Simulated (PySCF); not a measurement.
C4H8N2PSi (doublet state).
Z-matrix (Å and degrees, GFN2-xTB geometry), rows numbered from 1:
```
C 
N   1  1.2173
C   2  1.3028  1  153.00
C   3  1.3691  2  131.00  1   109.62
C   4  1.4992  3  105.70  2   174.69
Si  5  1.9271  4   88.97  3    -2.59
N   6  1.7194  3  121.32  2    76.80
P   6  2.2481  3  120.22  2   -57.90
H   1  1.0800  2  122.99  3   169.51
H   4  1.0758  3  128.23  2    -5.79
H   5  1.0907  4  113.54  3  -122.52
H   5  1.0897  4  113.36  3   115.05
H   7  1.0060  6  120.32  3  -110.96
H   7  1.0062  6  120.89  3    36.39
H   8  1.3853  6   93.60  3    58.42
H   8  1.3841  6   94.54  3   -33.94
```

The hyperfine couplings belong to this conformer and change with its torsions.

Identity: `[H]/[C]=N/C1=CC[Si@@]1(N)P` [radical].

Method: UKS B3LYP, pcH-1 on C H N P Si, non-relativistic, mean-field spin-orbit, GIAO (PySCF 2.14.0). Isolated species at its GFN2-xTB geometry (one conformer only). A GFN2-xTB geometry isn't a minimum of the functional, and hyperfine couplings can be far from their values at a DFT geometry. The frame is twisted about the N2–C3 bond at this geometry (dihedral C1–N2–C3–Si6 = -82°); couplings at other torsion angles weren't computed. Stability of the SCF solution: not tested.

Q: Predict the first-order ENDOR lines of C4, C5, C3, N2, N7, H11, H12, H10, Si6 and P8 under fast tumbling at B = 346.5 mT (X band).

A: For S = 1/2 in fast tumbling each set of equivalent nuclei gives two lines, ν± = |νn ± a/2| to first order, with νn = g_N μN B/h and μN/h = 7.62259 MHz/T.

```csv
nuclei,isotope,g_N,νn (MHz),a_iso (MHz),lower line (MHz),upper line (MHz)
C4,13C,1.4048,3.71,30.58,11.58,19.00
C5,13C,1.4048,3.71,-12.12,2.35,9.77
C3,13C,1.4048,3.71,-9.36,0.97,8.39
N2,14N,0.4038,1.07,3.14,0.50,2.63
N7,14N,0.4038,1.07,-0.70,0.71,1.42
H11,1H,5.5857,14.75,41.25,5.87,35.38
H12,1H,5.5857,14.75,39.86,5.17,34.68
H10,1H,5.5857,14.75,-22.84,3.33,26.17
Si6,29Si,-1.1106,2.93,-2.77,1.55,4.32
P8,31P,2.2632,5.98,0.88,5.54,6.42
```

The rows for 13C and 29Si, of low natural abundance, apply to labelled samples.

Q: Which pairs are centred on the nuclear Larmor frequency, and which on half the coupling?

A: Centred on νn, since |a| < 2νn: N7, H10, Si6 and P8. Centred on |a|/2 and split by 2νn: C4, C5, C3, N2, H11 and H12.

Q: At what field would the lower line of H12 fall to zero frequency?

A: Where νn = |a|/2, that is B = 19.93 MHz/(5.5857 × 7.62259 MHz/T) = 468 mT, as far as first order holds there.

Couplings of abundant isotopes left out: H9 (209.0 MHz).

H13 and H14 aren't averaged: N7 is flat or nearly so (angle sum 353°), and its turn about the short N7–Si6 bond (1.72 Å) is taken as slow.

Largest spin populations (Mulliken): C1 (+0.54), C4 (+0.36), N2 (+0.18) and C3 (-0.14). Three atoms exceed +0.15. The positive populations add up to 1.19 and the negative ones to -0.19, together 2S = 1.

Hardware: an Arm Neoverse V2 with one thread, shared host with 48 logical CPUs at a one-minute load of 32. Cost: 1.9 min of wall time (with the writing of density and orbital grids), 0.97 GiB resident at most.
